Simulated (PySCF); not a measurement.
Isomers of C4H12BP, from PBE0-D3(BJ)/def2-SVP geometry optimisation, gas phase in PySCF. One conformer each, no zero-point energy, no frequencies.

Question: Which is lowest in electronic energy at this level?
A. `[CH3:1][C:2]([CH3:3])([CH3:4])[BH:5][PH2:6]` with C2–B5–P6–H -48° and -151°: A = 4299, B = 1542, C = 1515 MHz, dipole 0.85 D
B. `[BH3-:1][P@@H+:2]([CH3:3])[CH2:4][CH:5]=[CH2:6]` with B1–P2–C4–C5 -179°, P2–C4–C5–C6 -100°: A = 4935, B = 1574, C = 1339 MHz, dipole 5.03 D
C. `[CH3:1][CH2:2][CH2:3][B:4]([CH3:5])[PH2:6]` with C1–C2–C3–B4 -176°, C2–C3–B4–C5 20°, C3–B4–P6–H -138° and -38°: A = 5009, B = 1189, C = 995.7 MHz, dipole 1.32 D

Answer: C. That is `CCCB(C)P`, 12.6 kcal/mol below the next.

| SMILES | mapped SMILES | E (Eh) | relative (kcal/mol) | relative (kJ/mol) | dipole (D) |
| --- | --- | --- | --- | --- | --- |
| CCCB(C)P | [CH3:1][CH2:2][CH2:3][B:4]([CH3:5])[PH2:6] | -525.27237 | 0.0 | 0.0 | 1.32 |
| CC(C)(C)BP | [CH3:1][C:2]([CH3:3])([CH3:4])[BH:5][PH2:6] | -525.25234 | 12.6 | 52.6 | 0.85 |
| [BH3-][P@@H+](C)CC=C | [BH3-:1][P@@H+:2]([CH3:3])[CH2:4][CH:5]=[CH2:6] | -525.23346 | 24.4 | 102.2 | 5.03 |

Cost: 3 timed runs behind this (PBE0-D3(BJ)/def2-SVP geometry optimisation; inputs of 18 atoms) needed 50 s to 2.8 min of wall time each, on one thread of Arm Neoverse N1 or Arm Neoverse V1. The hosts were shared with other jobs.
